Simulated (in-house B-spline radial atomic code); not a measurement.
Whole-atom quantities along the 74-electron series, configuration 1s2 2s2 2p6 3s2 3p6 3d10 4s2 4p6 4d10 4f14 5s2 5p6 5d3/2(4) 5d5/2(2). Breit and QED terms are first order and not part of the total energy; the density at the nucleus is averaged over the nuclear charge. Computed with a radial B-spline atomic code at the basis-set limit: Dirac-Hartree-Fock, jj configuration that fills j = l - 1/2 first, finite nuclei.

```tsv
ion	Z	E/Z² (Eh)	Σ<r²> (bohr²)	n(0)/Z³ (bohr⁻³)	Lamb diamagnetic shielding (ppm)	repulsion over attraction	Breit energy (eV)	self-energy (eV)	vacuum polarisation (eV)
Fr13+	87	-3.2049	17.618	5.5222	12507.2	0.13316	812.92	727.08	-158.69
Ra14+	88	-3.2243	16.694	5.7746	12742.7	0.13178	846.94	762.64	-169.03
Ac15+	89	-3.2437	15.849	6.0847	12982.1	0.13039	882.1	799.8	-180.13
Th16+	90	-3.2631	15.072	6.3173	13224.1	0.12901	918.32	838.59	-191.7
Pa17+	91	-3.2826	14.356	6.6869	13470.9	0.12761	955.8	879.18	-204.35
U18+	92	?	?	?	?	?	?	?	?
Np19+	93	-3.3216	13.08	7.3546	13975.4	0.12482	1034.31	965.99	-231.78
Pu20+	94	-3.3412	12.508	7.6179	14232.9	0.12344	1075.38	1012.42	-246.54
Am21+	95	-3.3608	11.976	8.0076	14495.9	0.12205	1117.84	1061.03	-262.6
Cm22+	96	-3.3807	11.478	8.5124	14764.7	0.12064	1161.73	1111.89	-280.03
Bk23+	97	-3.4005	11.011	8.9708	15037.7	0.11925	1206.96	1165.03	-298.38
Cf24+	98	-3.4204	10.574	9.4302	15315.7	0.11786	1253.62	1220.54	-317.86
Es25+	99	-3.4405	10.162	9.9426	15599.4	0.11647	1301.78	1278.57	-338.74
Fm26+	100	-3.4607	9.7752	10.455	15888.5	0.11508	1351.47	1339.25	-360.92
Md27+	101	-3.481	9.4101	11.037	16184.1	0.11369	1402.78	1402.8	-384.75
No28+	102	-3.5015	9.0653	11.659	16486.2	0.1123	1455.74	1469.38	-410.25
Lr29+	103	?	?	?	?	?	?	?	?
Rf30+	104	-3.5429	8.4305	12.967	17110.4	0.10953	1566.83	1612.51	-466.42
Db31+	105	-3.564	8.1378	13.724	17434.1	0.10815	1625.14	1689.64	-497.67
Sg32+	106	-3.5853	7.8599	14.534	17765.8	0.10676	1685.37	1770.9	-531.17
Bh33+	107	-3.6067	7.5959	15.404	18106	0.10537	1747.6	1856.62	-567.09
Hs34+	108	-3.6285	7.3447	16.367	18455.7	0.10398	1811.95	1945.99	-605.81
Mt35+	109	?	?	?	?	?	?	?	?
Ds36+	110	-3.6727	6.8776	18.254	19180.5	0.10121	1946.96	2139.35	-690.57
```

Q: Fill in the row of U18+.

A: E/Z² (Eh): -3.302; Σ<r²> (bohr²): 13.694; n(0)/Z³ (bohr⁻³): 6.9185; Lamb diamagnetic shielding (ppm): 13720.2; repulsion over attraction: 0.12623; Breit energy (eV): 994.37; self-energy (eV): 921.56; vacuum polarisation (eV): -217.36.

Q: Fill in the row of Lr29+.

A: E/Z² (Eh): -3.5221; Σ<r²> (bohr²): 8.7393; n(0)/Z³ (bohr⁻³): 12.261; Lamb diamagnetic shielding (ppm): 16794.3; repulsion over attraction: 0.11092; Breit energy (eV): 1510.37; self-energy (eV): 1539.17; vacuum polarisation (eV): -437.24.

Q: Fill in the row of Mt35+.

A: E/Z² (Eh): -3.6504; Σ<r²> (bohr²): 7.1055; n(0)/Z³ (bohr⁻³): 17.255; Lamb diamagnetic shielding (ppm): 18812.8; repulsion over attraction: 0.10259; Breit energy (eV): 1878.3; self-energy (eV): 2039.38; vacuum polarisation (eV): -646.57.

Q: With what power of Z does the column «Breit energy (eV)» change over this range?

A: A fit of the logarithm of its size against log Z from Z = 87 to 110 has slope 3.72.

Timing: 24 timed runs behind this took 0.72 to 3.2 s of wall time each (median 1.1 s), on one thread (processor not recorded).
